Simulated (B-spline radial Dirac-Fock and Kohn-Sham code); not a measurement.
Compton profile of Fr

System: neutral francium, 1s2 2s2 2p6 3s2 3p6 3d10 4s2 4p6 4d10 4f14 5s2 5p6 5d10 6s2 6p6 6d1 (an excited configuration).

Level of theory: the impulse approximation on configuration-average Dirac-Fock orbitals; a radial finite-basis atomic code. pz is in atomic units of momentum; subshell profiles are per electron, for a selection of subshells; open shells are spread over both j values by their weights.

```csv
pz,J total,J 3d3/2,J 4p3/2,J 6d5/2
0,12.57,0.0262,0.0871,1.46
0.1,12.52,0.0262,0.0871,1.45
0.14,12.44,0.0262,0.0871,1.41
0.2,12.17,0.0262,0.0871,1.24
0.28,11.62,0.0262,0.0871,0.862
0.4,10.73,0.0262,0.0871,0.389
0.56,9.685,0.0262,0.0871,0.124
0.79,8.302,0.0262,0.0870,0.0300
1.1,6.907,0.0262,0.0868,0.00610
1.6,5.774,0.0262,0.0856,0.000943
2.2,4.837,0.0262,0.0824,0.000719
3.1,3.576,0.0262,0.0727,0.000455
4.4,2.645,0.0261,0.0510,9.80e-05
6.2,1.988,0.0259,0.0225,3.46e-05
8.8,1.233,0.0247,0.00701,2.34e-05
12,0.7313,0.0214,0.00598,5.62e-06
18,0.3471,0.0126,0.00218,2.25e-06
25,0.1712,0.00511,0.000452,1.40e-06
35,0.07505,0.00121,0.000374,< 1e-6
49,0.03018,0.000178,0.000172,< 1e-6
69,0.01154,1.74e-05,3.88e-05,< 1e-6
```

J(0) = 12.57. The 6p3/2 subshell gives the largest part, 18 %.

Mean momentum ⟨p⟩ by subshell (a.u.): 1s1/2 100, 2s1/2 35.7, 2p1/2 46.6, 2p3/2 38.7, 3s1/2 17.9, 3p1/2 21.3, 3p3/2 18.9, 3d3/2 22.7, 3d5/2 22.0, 4s1/2 9.44, 4p1/2 10.6, 4p3/2 9.64, 4d3/2 10.8, 4d5/2 10.5, 4f5/2 11.3, 4f7/2 11.1, 5s1/2 4.46, 5p1/2 4.77, 5p3/2 4.31, 5d3/2 4.23, 5d5/2 4.08, 6s1/2 1.68, 6p1/2 1.68, 6p3/2 1.45, 6d3/2 0.438, 6d5/2 0.441.

Values without a named source are computed, but for edge energies of neutral atoms, which are taken from tables.
